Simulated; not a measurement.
The gradient vanishes at this geometry of C3H6Al2, reached from a start meant as C3H6Al2.

```xyz
11

Al     2.4083    -0.6395     0.2008
C      0.5250    -0.1173     0.0431
C     -0.5020    -0.1195    -0.9129
C     -0.6427    -0.1054     0.8211
Al    -1.8990     1.1351    -0.1636
H      2.7398    -2.1954     0.2446
H      3.5083     0.5032     0.2766
H     -0.5188    -0.9330    -1.6554
H     -0.7797    -0.9067     1.5643
H     -1.3982     2.6512    -0.1345
H     -3.4411     0.7274    -0.2841
```
Charge 0, spin multiplicity 1.

Is this stationary point a minimum or a saddle point for PBE/def2-TZVP, restricted as run? Give the evidence from the Hessian.

Minimum. Harmonic wavenumbers (cm⁻¹): 59, 100, 126, 287, 338, 379, 444, 478, 527, 534, 582, 590 (the lowest ones). Another start of this set ends 12.4 kcal/mol lower at this level (bonds 1 Al–Al, 3 Al–C, 5 Al–H, 3 C–C, 2 C–H; C1).
